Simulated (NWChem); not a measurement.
Molecule: C5H4O; SMILES C#CC1=CCO1

```xyz
10

C     -0.0621     2.6724     0.0000
C      0.0137     1.4618     0.0000
C      0.1092     0.0494     0.0000
C      1.0669    -0.9029     0.0000
C     -0.0611    -1.8905     0.0000
O     -0.9935    -0.7782     0.0000
H     -0.1299     3.7452     0.0000
H      2.1520    -0.9351     0.0000
H     -0.1921    -2.5072    -0.9040
H     -0.1921    -2.5072     0.9040
```
Atoms are numbered in this order, from 1.

Level: PBE0/def2-SVP (NWChem), optimised geometry, unscaled harmonic frequencies. 

```tsv
frequency (cm⁻¹)	IR intensity (km/mol)
175	11.3
180	4.5
390	2.3
542	0.1
633	0.2
669	7.7
679	33.3
701	41.7
734	33.0
943	29.3
984	5.8
989	26.0
1067	16.8
1117	0.1
1166	50.7
1240	13.7
1336	64.7
1458	7.5
1685	20.0
2245	3.9
3081	22.4
3151	8.7
3318	2.6
3488	96.4
```

```yaml
zero_point_energy: 45.7 kcal/mol
thermal correction to the enthalpy at 298.15 K (with zero-point energy): 49.6 kcal/mol
heat capacity Cv: 19.1 cal/(mol K)
entropy at 298.15 K and 1 atm (symmetry number 1): 73.4 cal/(mol K)
dipole_moment: 1.32 D
```

Rigid rotor and harmonic oscillator.
